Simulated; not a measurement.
`C[CH](O)[SnH3]`, relaxed with RKS PBE0-D4/def2-TZVP from a PBE-D4/def2-SVP geometry. The force threshold is 0.005 eV/Å; the program also tests the step.

The species carries charge 0 and has multiplicity 1. Sn: def2 effective core potential.

Start:

```xyz
12

C     0.348    1.397   -0.315
C     0.519   -0.118   -0.342
O     0.160   -0.689   -1.595
Sn   -0.793   -1.140    1.100
H     0.625    1.824    0.672
H     1.005    1.881   -1.075
H    -0.696    1.693   -0.544
H     1.570   -0.378   -0.058
H     0.713   -0.265   -2.281
H    -2.433   -0.736    0.724
H    -0.439   -0.617    2.716
H    -0.579   -2.852    0.998
```

By how much does the energy fall, and how many steps does the optimiser take? (Best estimate.)

Computed: 4.63 kJ/mol, in 5 steps.

Which bonds change most? (Estimate.)

The program gave: C2–Sn4 from 2.202 to 2.169 Å; Sn4–H12 from 1.729 to 1.706 Å; Sn4–H11 from 1.735 to 1.713 Å; Sn4–H10 from 1.730 to 1.708 Å.

Give the relaxed structure. (Best estimate.)

Computed: 
```xyz
12

C     0.339    1.381   -0.311
C     0.508   -0.123   -0.331
O     0.181   -0.683   -1.593
Sn   -0.791   -1.129    1.086
H     0.597    1.795    0.668
H     0.998    1.855   -1.050
H    -0.688    1.669   -0.548
H     1.541   -0.379   -0.056
H     0.715   -0.248   -2.267
H    -2.412   -0.719    0.738
H    -0.411   -0.600    2.670
H    -0.579   -2.819    0.993
```

Wall-clock time of a run on this molecule (12 atoms): PBE0-D4/def2-TZVP relaxation, 18 s. It ran on 4 threads of Arm Neoverse V2. The host was shared with other jobs. The program was a development build.
